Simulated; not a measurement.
cis-Mo(NH3)2(CO)4 (C4H6MoN2O4). The state is a triplet with charge 0. Geometry PBE-D4/def2-SVP; atoms count from 1.

```
atom    x (Å)    y (Å)    z (Å)
 Mo1  -0.0514   0.2225  -0.6059
  N2  -0.0890   0.9507   1.7324
  H3  -0.5380   1.8745   1.6629
  H4   0.8396   1.1166   2.1461
  H5  -0.6407   0.4146   2.4189
  C6   0.0481  -0.8907  -2.2683
  O7   0.0749  -1.3460  -3.3518
  N8   0.2943  -1.8348   0.6773
  H9   0.7160  -2.4608  -0.0232
 H10  -0.5756  -2.2946   0.9821
 H11   0.9383  -1.8300   1.4829
 C12  -0.3380   2.1351  -1.1280
 O13  -0.5020   3.1770  -1.6474
 C14   1.9622   0.4915  -0.6113
 O15   3.1228   0.6429  -0.5924
 C16  -2.0550  -0.0889  -0.4824
 O17  -3.2064  -0.2798  -0.3919
```

In the def2 sets Mo takes a core potential; there is no spin–orbit coupling. The name describes the singlet; other states may take another shape. At PBE0-D4/def2-TZVP a singlet of charge 0 lies 2.20 eV below the triplet, each at its own geometry.

Estimate the Mulliken populations from the PBE0/def2-TZVP orbitals of the program.


```
atom  charge (e)  spin (α − β)  d electrons
 Mo1        0.38          1.29         4.64
  N2       -0.66         -0.02            –
  H3        0.28          0.01            –
  H4        0.27          0.01            –
  H5        0.25          0.02            –
  C6       -0.05          0.14            –
  O7       -0.15          0.17            –
  N8       -0.66         -0.02            –
  H9        0.28          0.01            –
 H10        0.27          0.01            –
 H11        0.25          0.02            –
 C12       -0.05          0.14            –
 O13       -0.15          0.17            –
 C14        0.02          0.01            –
 O15       -0.15          0.02            –
 C16        0.01          0.01            –
 O17       -0.15          0.02            –
```
Mulliken values depend strongly on the basis.

Where does the spin sit?

Summed by element: Mo 1.29, N -0.05, H 0.08, C 0.29, O 0.38, of 2 unpaired in all. Largest on single atoms: Mo1 1.29, O13 0.17, O7 0.17.

And the Mayer bond orders between heavy atoms (over 0.3)?

Mo1–C6 1.18 (2.00 Å); Mo1–C12 1.18 (2.00 Å); Mo1–C14 1.07 (2.03 Å); Mo1–C16 1.07 (2.03 Å); C6–O7 2.16 (1.18 Å); C12–O13 2.16 (1.18 Å); C14–O15 2.18 (1.17 Å); C16–O17 2.18 (1.17 Å).
